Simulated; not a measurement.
A geometry relaxed with PBE0-D3(BJ)/def2-TZVP run with an electronic-structure code, charge 0, multiplicity 1:

```xyz
7

B      1.3214     0.1765     0.3269
C     -0.0602    -0.0077     0.2319
N     -1.3187    -0.1762     0.1451
H      1.7520     1.2929     0.3316
H      2.0247    -0.7887     0.4006
H     -1.7976    -0.2735    -0.7455
H     -1.9215    -0.2233     0.9615
```

Problem. Write the SMILES and the bond lengths and angles.

Solution. `B[C]N`
Bonds (Å): B1–C2 1.397, B1–H4 1.197, B1–H5 1.197, C2–N3 1.273, N3–H6 1.016, N3–H7 1.016. Angles (°): C2–B1–H4 118.6, C2–B1–H5 118.6, H4–B1–H5 122.7, B1–C2–N3 180.0, C2–N3–H6 122.6, C2–N3–H7 122.6, H6–N3–H7 114.9.
